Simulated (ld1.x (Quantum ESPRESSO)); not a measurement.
# Configuration tests for actinium (Ac) (TM)

- Element: Ac (Z = 89)
- Generator: ld1.x (Quantum ESPRESSO) 7.5
- Type: norm-conserving Troullier–Martins (Kleinman–Bylander form)
- Functional: PBE
- Relativity: fully relativistic
- Frozen core: [Xe] 4f14 5d10 6s2
- Valence charge: 9
- Reference configuration: 6p6 6d1 7s2 7p0
- Partial waves: 6p (bound): rc 1.80 bohr; 6d (bound): rc 3.10 bohr; 5f channel at 0.3 Ry: rc 3.45 bohr; 7s (bound): rc 2.80 bohr
- Local potential: the s channel
- Core correction: none

Open shells are filled in proportion to 2j + 1 (rel_dist='average').

Energies are relative to the spin-unpolarised reference configuration 6p6 6d1 7s2 7p0; without spin polarisation the order of configurations can differ from experiment.

| valence configuration | charge | ΔE all-electron (eV) | error AE − PS (meV) |
| --- | --- | --- | --- |
| 6p6 6d1 7s1 7p0 | +1 | 6.260 | +9.1 |
| 6p6 6d1 7s0 7p0 | +2 | 17.499 | +29 |
| 6p6 6d0 7s0 7p0 | +3 | 34.527 | +51 |
| 6p6 6d2 7s1 7p0 | 0 | 1.750 | +7.5 |
| 6p6 6d0 7s2 7p1 | 0 | 1.350 | -214 |
| 6p6 6d1 7s1 7p1 | 0 | 2.787 | -202 |

Task: What are ΔE and the potential's error for 6p6 6d2 7s0 7p0?

Result: ΔE = 7.573 eV all-electron; the error (AE − PS) is +13 meV.

Levels in the configuration 6p6 6d2 7s0 7p0:

| level | all-electron (eV) | pseudo (eV) |
| --- | --- | --- |
| 6p j=1/2 | -29.706 | -29.672 |
| 6p j=3/2 | -23.061 | -23.027 |
| 6d j=3/2 | -6.977 | -6.962 |
| 6d j=5/2 | -6.547 | -6.534 |

Time and hardware: the calculation behind this took 2.3 s of wall time on one thread (processor not recorded).
